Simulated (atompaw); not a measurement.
Cutoff test, Se, PAW (atompaw)

Se (Z = 34), PAW, made with atompaw 4.2.0.5 (PBEsol, scalar-relativistic). Core [Ar] 3d10, reference 4s1.75 4p4.25. Waves: 4s (bound): rc 1.50 bohr; 4s channel at 1.1 Ry: rc 1.20 bohr; 4p (bound): rc 1.50 bohr; 4p channel at 0.65 Ry: rc 1.50 bohr; 4d channel at 0.05 Ry: rc 1.50 bohr. Local part: vpsmatchnc scheme with l = 3 at 0.5 Ry, radius 1.35 bohr. Core correction: smooth core density matched at 1.00 bohr. Augmentation charge: besselshape compensation charge, radius 1.25 bohr; PAW radius 1.50 bohr; waves and projectors: custom rrkj gramschmidtortho.

The pseudo-atom Hamiltonian at the reference potential is diagonalised in spherical Bessel functions j_l(qr) that vanish at 20 bohr, with q² up to the cutoff. All-electron valence levels (Ry): 4s -1.2866, 4p -0.4901.

Task: How do the lowest levels (Ry) of each channel move with the cutoff, and are there ghosts?

Result:

```json
{"cutoff (Ry)": "8", "s #1": "-1.2806", "s #2": "-0.0329", "s #3": "0.0655", "p #1": "-0.4860", "p #2": "0.0303", "d #1": "0.0675", "d #2": "0.1489", "f #1": "0.1159", "f #2": "0.2464", "Σ f·Δε (mRy)": "28.2"}
{"cutoff (Ry)": "12", "s #1": "-1.2841", "s #2": "-0.0331", "s #3": "0.0653", "p #1": "-0.4875", "p #2": "0.0303", "d #1": "0.0675", "d #2": "0.1489", "f #1": "0.1159", "f #2": "0.2464", "Σ f·Δε (mRy)": "15.7"}
{"cutoff (Ry)": "18", "s #1": "-1.2857", "s #2": "-0.6068", "s #3": "-0.0246", "p #1": "-0.4889", "p #2": "0.0302", "d #1": "0.0675", "d #2": "0.1488", "f #1": "0.1159", "f #2": "0.2464", "Σ f·Δε (mRy)": "6.8"}
{"cutoff (Ry)": "25", "s #1": "-4.2361", "s #2": "-1.2858", "s #3": "-0.0296", "p #1": "-0.4900", "p #2": "0.0302", "d #1": "0.0675", "d #2": "0.1487", "f #1": "0.1159", "f #2": "0.2464", "Σ f·Δε (mRy)": "2.1"}
{"cutoff (Ry)": "35", "s #1": "-6.7105", "s #2": "-1.2865", "s #3": "-0.0297", "p #1": "-0.4901", "p #2": "0.0302", "d #1": "0.0675", "d #2": "0.1486", "f #1": "0.1159", "f #2": "0.2464", "Σ f·Δε (mRy)": "0.6"}
{"cutoff (Ry)": "45", "s #1": "-6.7761", "s #2": "-1.2866", "s #3": "-0.0297", "p #1": "-0.4901", "p #2": "0.0302", "d #1": "0.0675", "d #2": "0.1486", "f #1": "0.1159", "f #2": "0.2464", "Σ f·Δε (mRy)": "0.2"}
{"cutoff (Ry)": "400", "s #1": "-6.9398", "s #2": "-1.2867", "s #3": "-0.0298", "p #1": "-0.6618", "p #2": "-0.4901", "d #1": "0.0675", "d #2": "0.1486", "f #1": "0.1159", "f #2": "0.2464", "Σ f·Δε (mRy)": "0.0"}
```

Result: ghost states, extra bound levels that the all-electron valence spectrum of the same l lacks: s at -94.4 eV, p at -9.0 eV (a true bound ghost makes a file unfit for plane-wave use); 10 mRy is reached at 18 Ry and 1 mRy at 35 Ry.

Timing: the atompaw run behind this took 7.3 s of wall time on one thread (processor not recorded).
